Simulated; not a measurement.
The numbers below are computed, except where a source is named.
Trend from Sc to Lr: ionisation energy by Delta-SCF between NIST ground configurations, and size. Level of theory: Dirac Kohn-Sham, PBE, spin-unpolarised, spherical densities, finite nucleus; open shells are shared between the two j in proportion to 2j + 1; Fermi nuclear charge, rms radius of each element as measured or else 0.836 A^(1/3) + 0.57 fm (a radial shooting solver on a logarithmic mesh with Libxc functionals).

| species | configuration | configuration of the ion | IE (eV) | NIST (eV) | kind | -e(HOMO) (eV) | r at 0.001 e/bohr^3 (bohr) |
|---|---|---|---|---|---|---|---|
| Sc | [Ar] 3d1 4s2 | [Ar] 3d1 4s1 | 6.897 | 6.561 | exp. | 3.222 (3d5/2) | 4.97 |
| Lu | [Xe] 4f14 5d1 6s2 | [Xe] 4f14 6s2 | 5.260 | 5.426 | exp. | 1.632 (5d5/2) | 5.06 |
| Lr | [Rn] 5f14 7s2 7p1 | [Rn] 5f14 7s2 | 4.017 | 4.96 | exp. | 1.654 (7p3/2) | 5.25 |

Reference values: NIST Atomic Spectra Database (exp. = measured, semi-emp. = semi-empirical, theory = theoretical value adopted there). Spin polarisation and multiplet splitting are left out, so open shells lie too high by an amount that depends on their filling. Sharing an open shell by 2j + 1 raises it above the true ground level by a part of the spin-orbit splitting, which enters the differences from NIST.

Beside tabulated values, note that spin-unpolarised runs miss the spin-polarisation part of the exchange energy of open shells.

Cost: 6 timed runs behind this needed 0.13 to 0.34 s of wall time each (median 0.27 s), on one thread (processor not recorded).
